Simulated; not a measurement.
```yaml
crystal:
  periodic: [false, false, false]
  atoms:
    - {symbol: Ru, position_ang: [-0.203624, 0.253460, -0.727257]}
    - {symbol: C, position_ang: [0.680476, 0.751392, 1.437148]}
    - {symbol: C, position_ang: [1.855220, 1.652062, 1.636911]}
    - {symbol: C, position_ang: [-0.711755, 1.157461, 1.389777]}
    - {symbol: C, position_ang: [-1.522283, -0.000297, 1.287540]}
    - {symbol: C, position_ang: [-0.646306, -1.116825, 1.133707]}
    - {symbol: C, position_ang: [0.704380, -0.656978, 1.299776]}
    - {symbol: H, position_ang: [2.768511, 1.215232, 1.205715]}
    - {symbol: H, position_ang: [2.037887, 1.820096, 2.713304]}
    - {symbol: H, position_ang: [1.691404, 2.637675, 1.174482]}
    - {symbol: H, position_ang: [-1.070916, 2.183494, 1.490400]}
    - {symbol: H, position_ang: [-2.609783, -0.024710, 1.219201]}
    - {symbol: H, position_ang: [-0.953934, -2.159266, 1.039358]}
    - {symbol: H, position_ang: [1.598839, -1.279262, 1.257286]}
    - {symbol: C, position_ang: [1.438578, 0.104726, -1.767211]}
    - {symbol: O, position_ang: [2.087802, 0.244122, -2.726169]}
    - {symbol: C, position_ang: [-1.558472, 0.847393, -1.855396]}
    - {symbol: O, position_ang: [-2.355867, 1.209512, -2.617531]}
    - {symbol: Ge, position_ang: [-0.724068, -1.851628, -1.956927]}
    - {symbol: H, position_ang: [-2.168878, -2.318986, -1.670863]}
    - {symbol: H, position_ang: [0.229068, -2.971432, -1.483342]}
    - {symbol: H, position_ang: [-0.566291, -1.697252, -3.479906]}
basis:
  gaussian: {orbitals: def2-TZVP, initial_orbitals: start.molden}
magnetization: {spin_polarized: true, initial_magnetization: 2}
hamiltonian: {xc: pbe0, dispersion: d4}
scf: {omitted_lower_state_checks: [starts]}
output: {orbitals: {seedname: orbitals}}
```

The file start.molden holds the orbitals of an earlier run on this structure, at another level or in another basis.

```sh
$ dft run in.yaml --threads 4 --pin off --events-out ev --progress --plain --max-ram 6963MiB
```

(1) Does this run fit into the memory that it is given?

Answers

(1) No. It has 458 basis functions, and the program plans for 8 GiB where 7 GiB are given.

Cost: the PBE0-D4/def2-TZVP single point behind this (22 atoms in its input) lasted 8 s of wall time on 4 threads of Arm Neoverse V2. The host was shared with other jobs. The program was a development build.
